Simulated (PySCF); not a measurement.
Here is a job for PySCF.
```python
from pyscf import gto, scf, dft

mol = gto.M(
    atom='''
C    -1.67732196   -0.50074772   -0.65125544
N    -0.57422778   -0.00792134    0.14175086
C    -0.86869143    0.33280828    1.51208061
C     0.67424499   -0.00386145   -0.38905005
C     1.78455202    0.44966916    0.53412904
O     0.88585823   -0.33651426   -1.53961564
H    -2.44944444    0.26546260   -0.74932265
H    -1.29193779   -0.75297076   -1.63723256
H    -2.11223673   -1.39244003   -0.19336541
H    -0.34513720    1.23939610    1.81400081
H    -0.59346284   -0.47578459    2.19769932
H    -1.93881019    0.51078421    1.60496050
H     2.72960926    0.32720761    0.01256754
H     1.66052237    1.49927813    0.79283406
H     1.79692460   -0.14057928    1.44710246
''',
    basis='3-21g',
    verbose=3,
)

mf = dft.RKS(mol)
mf.xc = 'pbe0'
mf = mf.density_fit(auxbasis='def2-universal-jkfit')
mf.kernel()
```

**Question.** Predict the HOMO energy from PySCF with DF-PBE0/3-21G.

**Answer.** -6.33 eV

**Question.** What is the computed nuclear repulsion energy (DF-PBE0/3-21G)?

**Answer.** 252.4860 Eh

**Question.** Give the Mulliken (on the basis functions themselves) charges in atom order at the level DF-PBE0/3-21G.

**Answer.** C1 -0.45, N2 -0.70, C3 -0.43, C4 0.68, C5 -0.73, O6 -0.52, H7 0.22, H8 0.27, H9 0.22, H10 0.23, H11 0.23, H12 0.24, H13 0.26, H14 0.24, H15 0.23
